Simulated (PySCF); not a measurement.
Input of an EPR job (settings, then geometry in Å):

```
{"job": {"kind": "epr", "basis": "pcH-1"}, "charge": 0, "multiplicity": 2}
C      2.131858     0.171641    -0.201533
C      0.842339     0.179155     0.654960
C      0.433816    -1.237133     0.943616
C     -0.708513    -1.776053     0.551235
C     -1.755821    -1.032692    -0.218412
C     -1.143847     0.174191    -0.942931
C     -0.268022     0.920693    -0.003678
N     -0.149418     2.314071    -0.129678
H      2.433891     1.191694    -0.424575
H      2.938442    -0.331594     0.327667
H      1.950776    -0.350682    -1.137416
H      1.096560     0.669707     1.607096
H      1.154372    -1.824826     1.496759
H     -0.938338    -2.804816     0.795801
H     -2.529174    -0.691670     0.478264
H     -2.236602    -1.701792    -0.936735
H     -1.930398     0.824200    -1.333663
H     -0.573118    -0.204461    -1.804795
H      0.255708     2.755552     0.686523
H     -1.009659     2.765495    -0.411541
```

Computed, not measured: UKS B3LYP, pcH-1 on C H N, non-relativistic, mean-field spin-orbit, GIAO in PySCF. The structure is a single GFN2-xTB conformer in the gas phase; no vibrational or solvent corrections. A GFN2-xTB geometry isn't a minimum of the functional, and hyperfine couplings can be far from their values at a DFT geometry.

Output of the driver script. The program numbers atoms from 0.

```
UKS, coarse grid
  cycle   1  E = -328.60892202  |g| = 3.83e-01
  cycle   2  E = -328.57900672  |g| = 4.63e-01
  cycle   3  E = -328.68775953  |g| = 3.62e-02
  cycle   4  E = -328.68814201  |g| = 2.48e-02
  cycle   5  E = -328.68840503  |g| = 9.64e-03
  cycle   6  E = -328.68844929  |g| = 3.22e-03
  cycle   7  E = -328.68845520  |g| = 1.30e-03
  cycle   8  E = -328.68845603  |g| = 4.61e-04
UKS, final grid
  cycle   1  E = -328.68848878  |g| = 6.99e-04
  cycle   2  E = -328.68848841  |g| = 1.15e-03
  cycle   3  E = -328.68848900  |g| = 8.91e-05
  cycle   4  E = -328.68848900  |g| = 3.50e-05
  cycle   5  E = -328.68848900  |g| = 1.92e-05
E = -328.68848900 Eh   <S^2> = 0.7535 (exact 0.7500)
g shifts (ppm)      1          2          3
  rmc          -173       -173       -173
  gc             -7         42         30
  oz_so          10        583        919
  total        -171        452        776
hyperfine (MHz)  atom isotope    a_iso     a_fc   dipolar eigenvalues
    0   13C      45.33      45.33     -4.73     -4.46      9.18
    1   13C     -19.96     -19.96     -1.66     -1.32      2.98
    2   13C       6.65       6.65     -1.87     -0.70      2.57
    3   13C      -1.71      -1.71     -1.38     -0.33      1.71
    4   13C      37.26      37.26     -2.34     -1.83      4.17
    5   13C     -21.26     -21.26     -2.05     -0.86      2.92
    6   13C     110.84     110.84    -73.42    -72.50    145.92
    7   14N      13.63      13.63     -9.95     -9.60     19.55
    8    1H      -3.31      -3.31     -4.26     -1.02      5.29
    9    1H       7.91       7.91     -3.20     -1.30      4.50
   10    1H      -3.31      -3.31     -3.94     -1.36      5.30
   11    1H      31.79      31.79     -5.13     -4.03      9.15
   12    1H      -1.74      -1.74     -1.84     -1.50      3.34
   13    1H       1.67       1.67     -1.19     -0.97      2.15
   14    1H      -2.53      -2.53     -4.35     -2.05      6.40
   15    1H       4.70       4.70     -2.21     -1.56      3.77
   16    1H       8.45       8.45     -4.69     -3.73      8.42
   17    1H     101.72     101.72     -4.10     -3.62      7.72
   18    1H      18.76      18.76    -11.08     -5.28     16.36
   19    1H      12.45      12.45    -11.22     -5.29     16.51
```

|g| in the SCF lines is the orbital gradient. In the g block, columns 1 to 3 are the principal axes in rising order; rmc is the relativistic mass correction, gc the gauge correction and oz_so the orbital-Zeeman/spin–orbit term. a_fc is the Fermi-contact part of a_iso, here all of it, since this run has no spin–orbit term in the hyperfine coupling.

What does the output say about convergence, stability and spin contamination?

The SCF converged after 13 cycles in all, 8 of them on the coarse grid; no stability test was run. The unrestricted determinant has ⟨S²⟩ = 0.7535 (exact 0.7500), so spin contamination is small.

What are the principal g values and g_iso?

Adding the total shifts to 2.002319 gives 2.00215, 2.00277, 2.00310; their mean shift is 352 ppm, so g_iso = 2.00267.

Which couplings shape the isotropic spectrum at natural abundance (0.05 mT or more)? Keep the log's numbering.

atom 17 (1H, I = 1/2): 101.7 MHz = 3.63 mT in magnitude, a 1:1 doublet; atom 11 (1H, I = 1/2): 31.8 MHz = 1.13 mT in magnitude, a 1:1 doublet; atoms 18, 19 (1H, I = 1/2): mean 15.6 MHz = 0.56 mT in magnitude, a 1:2:1 triplet; atom 7 (14N, I = 1): 13.6 MHz = 0.49 mT in magnitude, a 1:1:1 triplet; atom 16 (1H, I = 1/2): 8.4 MHz = 0.30 mT in magnitude, a 1:1 doublet; atom 15 (1H, I = 1/2): 4.7 MHz = 0.17 mT in magnitude, a 1:1 doublet; atom 14 (1H, I = 1/2): -2.5 MHz = 0.09 mT in magnitude, a 1:1 doublet; and 2 smaller. Together 1152 lines to first order. Nuclei that the bonding pattern makes equivalent are averaged, as if the motion that swaps them (rotation, inversion, ring flip) were fast. The 1H value of +15.6 MHz is a mean of couplings from 12.4 to 18.8 MHz in this one geometry, not an average over conformers.

What are the principal values of the full tensor of atom 6 (13C)?

a_iso plus each dipolar eigenvalue: 37.42, 38.34, 256.76 MHz.

The species is `C[C@@H]1C=CCC[C]1N` [radical]. The run used 320 basis functions and 5 iterations of the response equations.
Labels such as C1 count atoms from 1, the log's own numbers from 0.

The PySCF run behind this (20 atoms in its input) needed 91 s of wall time on one thread of Intel Xeon Platinum 8488C, with a peak memory of 0.99 GiB. The host was shared with other jobs, which can slow a run.
